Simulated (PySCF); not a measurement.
Isomers C7H7F3:

A. `F[C@](C=C)(C#CC)C(F)F`
B. SMILES C[C@@]1(F)C=CC=C1C(F)F
C. `C=C/C=C\C(=C)C(F)(F)F`
D. `C=C(C)[C@]1(C(F)F)C=C1F`

Spectrum 1. 1H NMR (400 MHz, computed): δ 6.49 (m, 1H), 5.58 (m, 1H), 5.49 (m, 1H), 5.00 (m, 1H), 1.74 (s, 3H). 13C{1H} NMR (computed): δ 156.3 (C), 151.6 (C), 120.2 (CH), 119.3 (CH2), 76.6 (CH), 50.8 (C), 26.0 (CH3).

Spectrum 2. 1H NMR (400 MHz, computed): δ 7.58 (m, 1H), 6.31 (m, 1H), 6.26 (m, 1H), 6.07 (m, 1H), 5.78 (m, 1H), 5.76 (m, 1H), 5.69 (m, 1H). 13C{1H} NMR (computed): δ 144.2 (C), 142.2 (CH), 140.3 (CH), 133.0 (C), 132.5 (CH2), 132.2 (CH2), 128.7 (CH).

Spectrum 3. 1H NMR (400 MHz, computed): δ 6.92 (m, 1H), 6.74 (m, 1H), 6.73 (m, 1H), 6.45 (m, 1H), 1.65 (m, 3H). 13C{1H} NMR (computed): δ 154.6 (C), 153.2 (CH), 139.1 (CH), 137.6 (CH), 117.4 (CH), 105.3 (C), 23.4 (CH3).

Spectrum 4. 1H NMR (400 MHz, computed): δ 6.13 (m, 1H), 6.07 (m, 1H), 6.05 (m, 1H), 5.84 (m, 1H), 2.12 (s, 3H). 13C{1H} NMR (computed): δ 139.2 (CH), 124.5 (CH2), 121.4 (CH), 97.3 (C), 93.0 (C), 79.5 (C), 4.6 (CH3).

Computational details: NMR shieldings at PBE0/pcSseg-1/GIAO, structure optimised with GFN2-xTB, in PySCF 2.14.0 with density-fitted response routines (a single conformation, gas phase, relativity neglected, rapidly exchanging positions averaged).

Scale: TMS for 1H (31.72 ppm), 13C (186.93 ppm) (reference shieldings calculated alike). Splittings of carbon signals by F and P are missing where no couplings were computed. Where no couplings were computed, multiplicities follow the n + 1 count of equivalent neighbours, and m marks all less simple cases (inequivalent or close neighbours, rings, F or P nearby). Shifts are as computed. Against solution values, carbons near 30 ppm lie about +3 ppm off and those near 130 ppm about +5 ppm. Of 1309 compounds with measured shifts, 239 miss one by over three times the rms of a fit or turn the order of signals round; such compounds aren't used in these exercises.

Question: Match each spectrum to its structure.

Answer: 1–D, 2–C, 3–B, 4–A.

- Spectrum 1 (D): 7 13C signals; δC 156.3 is a fully substituted alkene carbon; δC 151.6 is a fully substituted alkene carbon.
- Spectrum 2 (C): 7 13C signals; δC 144.2 is a fully substituted alkene carbon; δC 142.2 is an alkene CH.
- Spectrum 3 (B): 7 13C signals; δC 154.6 is a fully substituted alkene carbon; δC 153.2 is an alkene CH.
- Spectrum 4 (A): 7 13C signals; δC 139.2 is an alkene CH; δC 124.5 is a terminal =CH2 carbon.

Cost: 4 timed runs behind this (PBE0/pcSseg-1 NMR shielding; inputs of 17 atoms) took 28 to 81 s of wall time each, on one thread of various Arm Neoverse processors. The hosts were shared with other jobs, which can slow a run.
